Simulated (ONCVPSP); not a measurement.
# LDA (Perdew-Zunger) ONCV dataset for Sc, scalar-relativistic all-electron reference.

ONCVPSP 4.0.1 input, shortened (lines: element, Z, core and valence counts, functional; n l f; lmax; l rc ep ncon nbas qcut; lloc lpopt rc5 dvloc0; l nproj debl; icmod fcfact rcfact), LDA (Perdew-Zunger), scalar-relativistic:

```
  Sc 21.00    5    2        3      upf
    1    0    2.00
    2    0    2.00
    2    1    6.00
    3    0    2.00
    3    1    6.00
    3    2    1.50
    4    0    1.50
    2
    0    2.25    0.00    5    8    2.50
    1    2.05    0.11    3    6    3.90
    2    1.90    0.00    4    8    7.80
    4    5    1.90    1.00
    0    2    1.80
    1    1    1.30
    2    2    1.80
    3    1.75    1.05
```

All-electron outer shells of the reference configuration (LDA (Perdew-Zunger), scalar-relativistic, ld1.x):

```
shell  level (eV)  outermost node (bohr)  outermost maximum (bohr)
   3p      -31.91                   0.39                      0.97
   4s       -3.92                   1.34                      3.14
   3d       -2.25                      –                      1.13
```

Does the generator finish with these settings?

No. ONCVPSP 4.0.1 stopped with "optimize: ERROR ps0norm > uunorm, code will stop": the continuity conditions at rc already need more norm inside rc than the all-electron wave has, so norm conservation cannot be met. It happened in the s channel.

Cost: the ONCVPSP run behind this lasted 0.34 s of wall time on one thread (processor not recorded).
